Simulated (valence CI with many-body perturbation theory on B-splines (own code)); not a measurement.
## Th9+: calculated level list

Computed by configuration interaction combined with many-body perturbation theory (CI+MBPT): three valence electrons over a frozen Dirac-Fock core [Xe] 4f14 5d10, radial functions for each j: 7 s, 7 p, 7 d, 7 f, 4 g, 2 h, with the one-electron correlation potential Σ1 (screened to all orders), the two-electron term Σ2, the three-electron term Σ3, Breit, model QED; selected single and double excitations, second order for the rest, scaled by the run's own slope (own B-spline code, finite nucleus).

No measured spectrum was set against this ion. As an estimate, levels hold to about 250 cm⁻¹ or 0.2 % of their energy and the worst to 1 %, as in measured heavy ions of charge 2 to 7; those with d or f electrons hold less well. Excitations out of the core, of the other parity, are not computed and may begin above about 59.4 eV (a cautious bound); beyond it only levels of the ground parity were kept, without lifetimes.

Levels 46 to 90 of 172, with energies above the lowest level, (6s^2 6p1/2) J=1/2. "Leading %" is the weight of the configuration and term that name the level; weights of strongly mixed levels are sums over their largest components and can fall short. In the jj column 3d3/2^4 stands for four electrons in 3d with j = 3/2.

| No. | Configuration | Term | J | E (eV) | Leading % | Leading jj | Second component |
| --- | --- | --- | --- | --- | --- | --- | --- |
| 46 | 6p3 | 4S° | 3/2 | 58.615 | 29 | 6s 6p1/2 6d5/2 (50 %) | 20 % 6s 6p 6d 2D° |
| 47 | 6s 6p 6d | 4F° | 7/2 | 58.863 | 50 | 6s 6p1/2 6d5/2 (86 %) | 22 % 6s 6p 6d 4D° |
| 48 | 6s 6p 6d | 4P° | 5/2 | 59.307 | 29 | 6s 6p1/2 6d5/2 (78 %) | 18 % 6s 6p 6d 2D° |
| 49 | 6p3 | 2D° | 5/2 | 59.513 | 24 | 5f5/2 6p1/2^2 (68 %) | 23 % 5f 6p2 4G° |
| 50 | 6s2 7p | 2P° | 1/2 | 59.704 | 92 | 6s^2 7p1/2 (92 %) | 4 % 6s 6p 6d 4D° |
| 51 | 5f 6p2 | 2F° | 7/2 | 61.175 | 26 | 5f7/2 6p1/2^2 (90 %) | 18 % 5f 6p2 4D° |
| 52 | 6p3 | 2D° | 3/2 | 61.971 | 27 | 6p1/2 6p3/2^2 (39 %) | 19 % 6s 6p 6d 2D° |
| 53 | 6p3 | 2D° | 5/2 | 61.975 | 40 | 6p1/2 6p3/2^2 (40 %) | 37 % 6s 6p 6d 2F° |
| 54 | 6p3 | 2P° | 1/2 | 62.309 | 89 | 6p1/2 6p3/2^2 (89 %) | 5 % 6s 6p 6d 2P° |
| 55 | 6s2 7p | 2P° | 3/2 | 63.833 | 94 | 6s^2 7p3/2 (94 %) |  |
| 56 | 6s 6p 6d | 4D° | 5/2 | 67.037 | 39 | 6s 6p3/2 6d3/2 (80 %) | 20 % 6s 6p 6d 2D° |
| 57 | 6s 6p 6d | 4D° | 7/2 | 67.341 | 39 | 6s 6p3/2 6d3/2 (66 %) | 34 % 6s 6p 6d 4F° |
| 58 | 6s 6p 6d | 4D° | 3/2 | 67.420 | 37 | 6s 6p3/2 6d3/2 (93 %) | 36 % 6s 6p 6d 4P° |
| 59 | 6s 6p 6d | 4F° | 9/2 | 67.446 | 94 | 6s 6p3/2 6d5/2 (94 %) |  |
| 60 | 6s 6p 6d | 4P° | 1/2 | 67.596 | 87 | 6s 6p3/2 6d3/2 (96 %) | 10 % 6s 6p 6d 4D° |
| 61 | 5f 6p2 | 2G° | 7/2 | 68.374 | 59 | 5f5/2 6p1/2 6p3/2 (93 %) | 35 % 5f 6p2 4G° |
| 62 | 5f 6p2 | 2D° | 5/2 | 68.502 | 23 | 5f5/2 6p1/2 6p3/2 (41 %) | 18 % 5f 6p2 4G° |
| 63 | 6s 6p 7s | 4P° | 1/2 | 68.800 | 84 | 6s 6p1/2 7s (97 %) | 12 % 6s 6p 7s 2P° |
| 64 | 6s 6p 6d | 4P° | 3/2 | 68.914 | 29 | 6s 6p3/2 6d5/2 (75 %) | 23 % 6s 6p 6d 2D° |
| 65 | 6s2 6f | 2F° | 5/2 | 69.082 | 60 | 6s^2 6f5/2 (60 %) | 16 % 6s 6p 6d 2F° |
| 66 | 6s2 6f | 2F° | 7/2 | 69.210 | 37 | 6s^2 6f7/2 (37 %) | 19 % 6s 6p 6d 2F° |
| 67 | 5f 6p2 | 4G° | 9/2 | 69.265 | 36 | 5f5/2 6p1/2 6p3/2 (72 %) | 30 % 5f 6p2 2H° |
| 68 | 5f 6p2 | 4F° | 5/2 | 69.283 | 24 | 5f5/2 6p1/2 6p3/2 (61 %) | 18 % 5f 6p2 2F° |
| 69 | 5f 6p2 | 4F° | 3/2 | 69.438 | 48 | 5f5/2 6p1/2 6p3/2 (86 %) | 21 % 5f 6p2 4D° |
| 70 | 6s2 6f | 2F° | 7/2 | 69.609 | 35 | 6s 6p3/2 6d5/2 (38 %) | 23 % 6s 6p 6d 4D° |
| 71 | 6s 6p 6d | 2D° | 3/2 | 69.835 | 34 | 6s 6p3/2 6d3/2 (45 %) | 21 % 5f 6p2 4F° |
| 72 | 5f 6p2 | 4D° | 5/2 | 70.014 | 33 | 5f5/2 6p1/2 6p3/2 (48 %) | 25 % 5f 6p2 2D° |
| 73 | 5f 6p2 | 4D° | 7/2 | 70.025 | 38 | 5f7/2 6p1/2 6p3/2 (72 %) | 22 % 5f 6p2 2G° |
| 74 | 5f 6p2 | 4F° | 9/2 | 70.043 | 46 | 5f7/2 6p1/2 6p3/2 (92 %) | 29 % 5f 6p2 4G° |
| 75 | 6s 6p 7s | 4P° | 3/2 | 70.127 | 63 | 6s 6p1/2 7s (86 %) | 26 % 6s 6p 7s 2P° |
| 76 | 5f 6p2 | 2P° | 1/2 | 70.158 | 41 | 5f5/2 6p1/2 6p3/2 (68 %) | 27 % 5f 6p2 4D° |
| 77 | 5f 6p2 | 2D° | 5/2 | 70.375 | 18 | 5f7/2 6p1/2 6p3/2 (55 %) | 14 % 5f 6p2 2F° |
| 78 | 5f 6p2 | 2F° | 7/2 | 70.413 | 67 | 5f7/2 6p1/2 6p3/2 (87 %) | 16 % 5f 6p2 4F° |
| 79 | 5f 6p2 | 2D° | 3/2 | 70.440 | 21 | 5f5/2 6p1/2 6p3/2 (51 %) | 20 % 5f 6p2 4D° |
| 80 | 5f 6p2 | 2H° | 11/2 | 70.478 | 55 | 5f7/2 6p1/2 6p3/2 (93 %) | 40 % 5f 6p2 4G° |
| 81 | 6s 6p 7s | 2P° | 1/2 | 70.770 | 64 | 6s 6p1/2 7s (70 %) | 9 % 6s 6p 7s 4P° |
| 82 | 5f 6p2 | 2G° | 9/2 | 70.854 | 55 | 5f7/2 6p1/2 6p3/2 (71 %) | 29 % 5f 6p2 2H° |
| 83 | 5f 6p2 | 2G° | 7/2 | 71.775 | 32 | 5f5/2 6p1/2 6p3/2 (47 %) | 29 % 6s 6p 6d 2F° |
| 84 | 6s 6p 6d | 2P° | 1/2 | 71.823 | 51 | 6s 6p3/2 6d3/2 (40 %) | 18 % 6s 6p 7s 2P° |
| 85 | 5f 6p2 | 2D° | 3/2 | 71.975 | 39 | 5f7/2 6p1/2 6p3/2 (77 %) | 34 % 5f 6p2 2P° |
| 86 | 5f 6p2 | 2F° | 5/2 | 72.095 | 40 | 5f7/2 6p1/2 6p3/2 (56 %) | 14 % 6s 6p 6d 2F° |
| 87 | 6s 6p 6d | 2F° | 5/2 | 72.427 | 28 | 6s 6p3/2 6d3/2 (42 %) | 14 % 5f 6p2 2F° |
| 88 | 6s 6p 6d | 2F° | 7/2 | 72.905 | 56 | 6s 6p3/2 6d5/2 (66 %) | 22 % 6s2 6f 2F° |
| 89 | 6s 6p 6d | 2P° | 1/2 | 73.182 | 62 | 6s 6p3/2 6d5/2 (40 %) | 19 % 5f 6p2 4D° |
| 90 | 6s 6p 6d | 2P° | 3/2 | 73.516 | 67 | 6s 6p3/2 6d5/2 (78 %) | 6 % 5f 6s 6d 2P° |

Where two levels of one J and parity lie close, their mixing, g and order are uncertain.

Time and hardware: the run behind this needed 2.2 min of wall time on one thread of Intel Xeon at 2.3 GHz. The host was shared with other jobs, which can slow a run.
